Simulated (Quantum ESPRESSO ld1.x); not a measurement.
Input (ld1.x (Quantum ESPRESSO 7.5)):

```
 &input
    atom='Am',
    iswitch=1,
    rel=1,
    lsd=1,
    dft='SLA-VWN',
    config='[Kr] 4d10 4f6',
    verbosity='high',
    prefix='ld1',
    max_out_wfc=37,
    file_charge='ld1.rho',
 /
```

Command: `OMP_NUM_THREADS=1 ld1.x < ld1.in > ld1.out`

Output:

```
     Program LD1 v.7.5 starts

     --------------------------- All-electron run ----------------------------

     scalar relativistic calculation

     atomic number is 95.00
     dft =SLA-VWN   lsd =1 sic =0 latt =0  beta=0.20 tr2=1.0E-14
     Exchange-correlation= SLA-VWN
                           (   1   2   0   0   0   0   0)
     mesh =2145 r(mesh) =  99.29777 a.u. xmin = -8.00 dx = 0.00800
     1 Ry =  13.60569312 eV, c = 137.03599908

     n l     nl                  e(Ry)          e(Ha)          e(eV)
     1 0     1S 1( 1.00)   -9361.127959609   -4680.563979804-127364.6343035
     2 0     2S 1( 1.00)   -1878.418324082    -939.209162041 -25557.1832741
     2 1     2P 1( 3.00)   -1564.890016688    -782.445008344 -21291.4133383
     3 0     3S 1( 1.00)    -575.216866401    -287.608433200  -7826.2241634
     3 1     3P 1( 3.00)    -488.690269115    -244.345134557  -6648.9698338
     4 0     4S 1( 1.00)    -235.449842727    -117.724921364  -3203.4583060
     4 1     4P 1( 3.00)    -205.587482106    -102.793741053  -2797.1601915
     3 2     3D 1( 5.00)    -418.208419989    -209.104209995  -5690.0154238
     4 2     4D 1( 5.00)    -178.109885355     -89.054942677  -2423.3084423
     4 3     4F 1( 6.00)    -151.553995336     -75.776997668  -2061.9971521
     1 0     1S 2( 1.00)   -9361.129697075   -4680.564848537-127364.6579429
     2 0     2S 2( 1.00)   -1878.373091042    -939.186545521 -25556.5678472
     2 1     2P 2( 3.00)   -1564.848406950    -782.424203475 -21290.8472090
     3 0     3S 2( 1.00)    -574.483351274    -287.241675637  -7816.2441817
     3 1     3P 2( 3.00)    -487.912222558    -243.956111279  -6638.3839711
     4 0     4S 2( 1.00)    -234.444252715    -117.222126358  -3189.7765569
     4 1     4P 2( 3.00)    -204.658551492    -102.329275746  -2784.5214466
     3 2     3D 2( 5.00)    -417.589156769    -208.794578384  -5681.5899185
     4 2     4D 2( 5.00)    -177.189914653     -88.594957327  -2410.7916033
     4 3     4F 2( 0.00)    -150.474221250     -75.237110625  -2047.3060773

     final scf error:  8.8E-15 reached in  22 iterations

     Etot =  -58522.220313 Ry,  -29261.110156 Ha, -796235.370450 eV
     Total magnetization:    6.00 Bohr mag.

     Ekin =   70321.842023 Ry,   35160.921011 Ha,  956777.402406 eV
     Encl = -142300.008685 Ry,  -71150.004342 Ha,-1936090.249562 eV
     Eh   =   14280.448569 Ry,    7140.224285 Ha,  194295.400891 eV
     Exc  =    -824.502220 Ry,    -412.251110 Ha,  -11217.924185 eV

     normalization and overlap integrals

     s(1S/1S) =  1.000000  <r> =   0.0130  <r2> =    0.0002  r(max) =   0.0076
     s(1S/2S) = -0.058814
     s(1S/3S) = -0.025724
     s(1S/4S) = -0.013711
     s(2S/2S) =  1.000000  <r> =   0.0545  <r2> =    0.0035  r(max) =   0.0459
     s(2S/3S) = -0.017059
     s(2S/4S) = -0.008626
     s(2P/2P) =  1.000000  <r> =   0.0513  <r2> =    0.0032  r(max) =   0.0397
     s(2P/3P) = -0.012722
     s(2P/4P) = -0.006230
     s(3S/3S) =  1.000000  <r> =   0.1404  <r2> =    0.0226  r(max) =   0.1298
     s(3S/4S) = -0.006448
     s(3P/3P) =  1.000000  <r> =   0.1452  <r2> =    0.0245  r(max) =   0.1340
     s(3P/4P) = -0.005337
     s(4S/4S) =  1.000000  <r> =   0.2927  <r2> =    0.0965  r(max) =   0.2843
     s(4P/4P) =  1.000000  <r> =   0.3121  <r2> =    0.1103  r(max) =   0.3030
     s(3D/3D) =  1.000000  <r> =   0.1321  <r2> =    0.0203  r(max) =   0.1097
     s(3D/4D) = -0.003993
     s(4D/4D) =  1.000000  <r> =   0.3152  <r2> =    0.1137  r(max) =   0.3006
     s(4F/4F) =  1.000000  <r> =   0.2945  <r2> =    0.0988  r(max) =   0.2501
     s(1S/1S) =  1.000000  <r> =   0.0130  <r2> =    0.0002  r(max) =   0.0076
     s(1S/2S) = -0.058816
     s(1S/3S) = -0.025748
     s(1S/4S) = -0.013682
     s(2S/2S) =  1.000000  <r> =   0.0545  <r2> =    0.0035  r(max) =   0.0459
     s(2S/3S) = -0.017075
     s(2S/4S) = -0.008608
     s(2P/2P) =  1.000000  <r> =   0.0513  <r2> =    0.0032  r(max) =   0.0397
     s(2P/3P) = -0.012736
     s(2P/4P) = -0.006212
     s(3S/3S) =  1.000000  <r> =   0.1403  <r2> =    0.0225  r(max) =   0.1298
     s(3S/4S) = -0.006442
     s(3P/3P) =  1.000000  <r> =   0.1450  <r2> =    0.0244  r(max) =   0.1340
     s(3P/4P) = -0.005330
     s(4S/4S) =  1.000000  <r> =   0.2930  <r2> =    0.0967  r(max) =   0.2843
     s(4P/4P) =  1.000000  <r> =   0.3125  <r2> =    0.1106  r(max) =   0.3030
     s(3D/3D) =  1.000000  <r> =   0.1319  <r2> =    0.0203  r(max) =   0.1088
     s(3D/4D) = -0.003985
     s(4D/4D) =  1.000000  <r> =   0.3158  <r2> =    0.1142  r(max) =   0.3006
     s(4F/4F) =  1.000000  <r> =   0.2953  <r2> =    0.0994  r(max) =   0.2501

     ------------------------ End of All-electron run ------------------------
```

Run on one thread of a shared host, so times are rough (Intel(R) Xeon(R) Processor @ 2.60GHz): 0.8 s of CPU time, 0.83 s wall, 22 iterations on 2145 mesh points.
